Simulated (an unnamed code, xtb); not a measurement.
**C3H2BrCl3: 4 structures ranked**

4 gas-phase structures of C3H2BrCl3, from a drawn sample of its isomers (lower ones may exist). Each was relaxed with GFN2-xTB:

A. `ClC/C(Cl)=C(\Cl)Br`, a singlet
B. `C=C(Br)C(Cl)(Cl)Cl`, a singlet
C. `ClCC(Br)=C(Cl)Cl`, a singlet
D. `Cl/C=C\C(Cl)(Cl)Br`, a singlet

Q: Estimate their order in r2SCAN-D4/def2-SVP energy at these geometries, lowest first.

A: Calculated order at r2SCAN-D4/def2-SVP: C (0.0), A (0.3), B (7.0), D (8.2) kcal/mol. Less than 1 kcal/mol parts C and A, so the order within that pair means little.

Energies above the lowest of each column, in kcal/mol; the last columns are at PBE-D3(BJ)/def2-SVP geometries:

```
structure  GFN2-xTB  HF/STO-3G  r2SCAN-D4/def2-SVP  PBE-D3(BJ)/def2-SVP  CCSD(T)/def2-SVP + ΔMP2/def2-TZVPP
        C       0.0        1.9                 0.0                  0.0                                 0.0
        A       1.0        0.0                 0.3                  0.3                                 0.3
        B       7.4       12.7                 7.0                  7.5                                 6.8
        D       8.0       14.7                 8.2                  8.5                                 8.7
```

CCSD(T)/def2-SVP + ΔMP2/def2-TZVPP has A and C within 1 kcal/mol of each other at the bottom, and every level picks one of them. Flexible structures stand in one conformer each, not always the lowest. ΔMP2 is the change of the MP2 energy from the smaller to the larger basis.

Over these structures GFN2-xTB departs from r2SCAN-D4/def2-SVP by 0.3 kcal/mol on average once a common shift is removed. The r2SCAN-D4/def2-SVP energy: about 2.2 s on a shared host. (unnamed code, xtb 6.7.1.)

Hardware for the timed runs behind this: 4 threads of Arm Neoverse V1. The machines were shared, and the unnamed code was a development build.
